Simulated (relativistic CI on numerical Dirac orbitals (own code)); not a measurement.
Electric-dipole lines of Ts70+

These numbers are calculated, not measured: Dirac-Coulomb-Breit CI, separate exchange-only KLI orbitals for each configuration, QED by a radiative potential, unscaled Slater integrals (own radial code, finite nucleus).

CI space (outside the closed core [Ar] 3d10): 4s2 4p6 4d10 4f, 4s2 4p6 4d9 4f2, 4s2 4p6 4d10 5s, 4s2 4p5 4d10 4f2, 4s2 4p4 4d10 4f3, 4s2 4p6 4d10 5p, 4s2 4p6 4d9 4f 5s, 4s2 4p6 4d8 4f2 5s, 4s 4p6 4d10 4f2, 4s2 4p6 4d9 5s2, 4s2 4p6 4d10 5d, 4s2 4p6 4d9 4f 5p, 4s2 4p6 4d10 5f, 4s2 4p6 4d9 5s 5p, 4s2 4p6 4d8 4f 5s2, 4s2 4p6 4d10 5g. Levels of other configurations are missing.

```
λ vac (nm)                         Lower                            Upper   A (s⁻¹)  log gf  S velocity/length
    1.8620   4s2 4p6 4d10 4f 2F°_5/2 [1]      4s2 4p6 4d9 4f2 2F_5/2 [80]  1.76e+13    0.74               0.76
    1.8699   4s2 4p6 4d10 4f 2F°_7/2 [2]     4s2 4p6 4d9 4f2 2D_5/2 [100]  1.33e+13    0.62               0.75
    1.8702   4s2 4p6 4d10 4f 2F°_5/2 [1]      4s2 4p6 4d9 4f2 2D_3/2 [78]  1.03e+13    0.33               0.75
    1.8776   4s2 4p6 4d10 4f 2F°_7/2 [2]      4s2 4p6 4d9 4f2 2D_5/2 [97]  3.48e+12    0.04               0.74
    1.8781   4s2 4p6 4d10 4f 2F°_5/2 [1]      4s2 4p6 4d9 4f2 4F_3/2 [76]  5.87e+12    0.09               0.75
    1.8816   4s2 4p6 4d10 4f 2F°_7/2 [2]      4s2 4p6 4d9 4f2 2F_7/2 [96]  1.73e+13    0.87               0.76
    1.8870   4s2 4p6 4d10 4f 2F°_5/2 [1]      4s2 4p6 4d9 4f2 4F_5/2 [73]  1.36e+12   -0.36               0.75
    1.8903   4s2 4p6 4d10 4f 2F°_7/2 [2]      4s2 4p6 4d9 4f2 2G_9/2 [95]  5.90e+12    0.50               0.76
    1.9048   4s2 4p6 4d10 4f 2F°_7/2 [2]      4s2 4p6 4d9 4f2 2G_9/2 [94]  6.73e+12    0.56               0.76
    1.9468   4s2 4p6 4d10 4f 2F°_5/2 [1]      4s2 4p6 4d9 4f2 2G_7/2 [71]  7.54e+12    0.54               0.75
    2.0242   4s2 4p6 4d10 4f 2F°_5/2 [1]      4s2 4p6 4d9 4f2 4H_7/2 [68]  1.10e+12   -0.27               0.73
    2.1229    4s2 4p6 4d9 4f2 4G_5/2 [3]   4s2 4p5 4d10 4f2 4H°_7/2 [112]  9.93e+11   -0.27               0.89
    2.1364  4s2 4p6 4d9 4f2 4I_15/2 [51]  4s2 4p5 4d10 4f2 4H°_13/2 [147]  3.40e+12    0.51               0.90
    2.1366  4s2 4p6 4d9 4f2 2L_17/2 [23]  4s2 4p5 4d10 4f2 2K°_15/2 [129]  4.89e+12    0.73               0.90
    2.1376    4s2 4p6 4d9 4f2 4H_9/2 [7]   4s2 4p5 4d10 4f2 4H°_9/2 [115]  1.65e+12    0.05               0.93
    2.1389  4s2 4p6 4d9 4f2 2K_15/2 [36]  4s2 4p5 4d10 4f2 2I°_13/2 [140]  3.41e+12    0.52               0.90
    2.1403  4s2 4p6 4d9 4f2 4I_13/2 [25]  4s2 4p5 4d10 4f2 4H°_11/2 [128]  3.68e+12    0.48               0.90
    2.1409   4s2 4p6 4d9 4f2 2K_13/2 [6]  4s2 4p5 4d10 4f2 2I°_11/2 [113]  5.04e+12    0.62               0.91
    2.1418    4s2 4p6 4d9 4f2 4G_7/2 [5]   4s2 4p5 4d10 4f2 4H°_7/2 [112]  2.11e+12    0.06               0.92
    2.1420  4s2 4p6 4d9 4f2 4K_17/2 [47]  4s2 4p5 4d10 4f2 4I°_15/2 [144]  4.85e+12    0.73               0.91
    2.1420  4s2 4p6 4d9 4f2 4K_15/2 [16]  4s2 4p5 4d10 4f2 4I°_13/2 [123]  4.92e+12    0.68               0.91
    2.1461   4s2 4p6 4d9 4f2 2I_11/2 [8]   4s2 4p5 4d10 4f2 4H°_9/2 [115]  3.67e+12    0.40               0.91
    2.1468  4s2 4p6 4d9 4f2 4H_13/2 [21]  4s2 4p5 4d10 4f2 4G°_11/2 [125]  4.56e+12    0.58               0.91
    2.1471  4s2 4p6 4d9 4f2 2I_13/2 [38]  4s2 4p5 4d10 4f2 2I°_13/2 [140]  2.14e+12    0.32               0.95
    2.1487    4s2 4p6 4d9 4f2 4G_5/2 [3]   4s2 4p5 4d10 4f2 4G°_5/2 [111]  2.15e+12   -0.05               0.92
    2.1493  4s2 4p6 4d9 4f2 2H_11/2 [26]   4s2 4p5 4d10 4f2 2H°_9/2 [127]  2.45e+12    0.23               0.91
    2.1496  4s2 4p6 4d9 4f2 4H_13/2 [49]  4s2 4p5 4d10 4f2 4G°_11/2 [145]  4.32e+12    0.56               0.91
    2.1518   4s2 4p6 4d9 4f2 4G_9/2 [17]   4s2 4p5 4d10 4f2 4G°_7/2 [121]  2.27e+12    0.10               0.91
    2.1523   4s2 4p6 4d9 4f2 4F_9/2 [37]   4s2 4p5 4d10 4f2 4D°_7/2 [137]  3.77e+12    0.32               0.92
    2.1525   4s2 4p6 4d9 4f2 2D_5/2 [14]   4s2 4p5 4d10 4f2 2P°_3/2 [120]  5.94e+12    0.22               0.92
    2.1526    4s2 4p6 4d9 4f2 4F_3/2 [4]   4s2 4p5 4d10 4f2 4G°_5/2 [111]  2.39e+12    0.00               0.91
    2.1534    4s2 4p6 4d9 4f2 2D_5/2 [9]   4s2 4p5 4d10 4f2 4D°_3/2 [114]  2.70e+12   -0.13               0.92
    2.1534   4s2 4p6 4d9 4f2 2H_9/2 [13]   4s2 4p5 4d10 4f2 2G°_7/2 [118]  4.59e+12    0.41               0.92
    2.1565   4s2 4p6 4d9 4f2 4G_7/2 [10]   4s2 4p5 4d10 4f2 2D°_5/2 [116]  3.22e+12    0.13               0.92
    2.1578  4s2 4p6 4d9 4f2 4H_11/2 [32]   4s2 4p5 4d10 4f2 4G°_9/2 [130]  2.88e+12    0.30               0.92
    2.1595    4s2 4p6 4d9 4f2 4H_9/2 [7]   4s2 4p5 4d10 4f2 4H°_7/2 [112]  2.74e+12    0.18               0.91
    2.1596  4s2 4p6 4d9 4f2 4H_11/2 [19]   4s2 4p5 4d10 4f2 4G°_9/2 [122]  3.05e+12    0.33               0.91
    2.1615   4s2 4p6 4d9 4f2 2I_11/2 [8]  4s2 4p5 4d10 4f2 2I°_11/2 [113]  1.19e+12    0.00               0.93
    2.1681    4s2 4p6 4d9 4f2 4G_7/2 [5]   4s2 4p5 4d10 4f2 4G°_5/2 [111]  1.52e+12   -0.19               0.91
    2.3829   4s2 4p6 4d10 4f 2F°_5/2 [1]      4s2 4p6 4d9 4f2 2G_7/2 [46]  4.00e+12    0.44               0.71
    2.3858   4s2 4p6 4d10 4f 2F°_5/2 [1]      4s2 4p6 4d9 4f2 2D_3/2 [45]  3.24e+12    0.04               0.69
    2.3920   4s2 4p6 4d10 4f 2F°_7/2 [2]      4s2 4p6 4d9 4f2 2D_5/2 [64]  2.58e+12    0.12               0.70
    2.4109   4s2 4p6 4d10 4f 2F°_7/2 [2]      4s2 4p6 4d9 4f2 2F_7/2 [63]  3.06e+12    0.33               0.71
    2.4326   4s2 4p6 4d10 4f 2F°_5/2 [1]      4s2 4p6 4d9 4f2 4G_5/2 [44]  2.44e+12    0.11               0.71
    2.4533   4s2 4p6 4d10 4f 2F°_7/2 [2]      4s2 4p6 4d9 4f2 2G_9/2 [61]  1.72e+12    0.19               0.70
```

Terms are leading LS components. Brackets give the number of a level in order of energy, since labels repeat. The list gives strong lines, with weight on those to low levels, among the lowest 200 of 1951 levels, so that lines to higher ones, which can be the strongest, are missing. Levels whose partners in the same complex of configurations lie outside the list can be far off, and so can their lines. Rates are taken at the computed energies, electric ones in the length gauge. A velocity-to-length ratio far from 1 marks an uncertain rate.

At this charge energies of transitions that change n are usually good to better than 1 %, and those within a shell (Δn = 0) to a few per cent.

LS names give the leading component of a level, which can be under half, so a name can repeat, a term be missing and a line seem to break the LS rules.

Timing: the run behind this needed 1.2 s on one thread (processor not recorded).
